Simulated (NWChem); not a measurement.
```json
[
 {"": "A", "SMILES": "[OH][Al]([F])[Cl]", "formula": "AlHOClF", "geometry optimised at": "PBE0/def2-SVP"},
 {"": "B", "SMILES": "[SiH3][Zn][SeH]", "formula": "ZnSiH4Se", "geometry optimised at": "B3LYP/6-31G* (spherical d)"},
 {"": "C", "SMILES": "[C-](#[N+]C)->[Au][OH]", "formula": "C2H4AuNO", "geometry optimised at": "PBE0/def2-SVP"},
 {"": "D", "SMILES": "FC(B(F)N)=C", "formula": "C2H4BF2N", "geometry optimised at": "PBE-D3(BJ)/def2-SVP"}
]
```

Problem. Rank by dipole moment, lowest first, as NWChem gives it at MPW1K/def2-SVP; def2 core potentials past Kr. Flexible species stand in one conformer each, which need not be the lowest.

Solution. B (1.19 D), A (1.95 D), D (3.87 D), C (8.29 D)
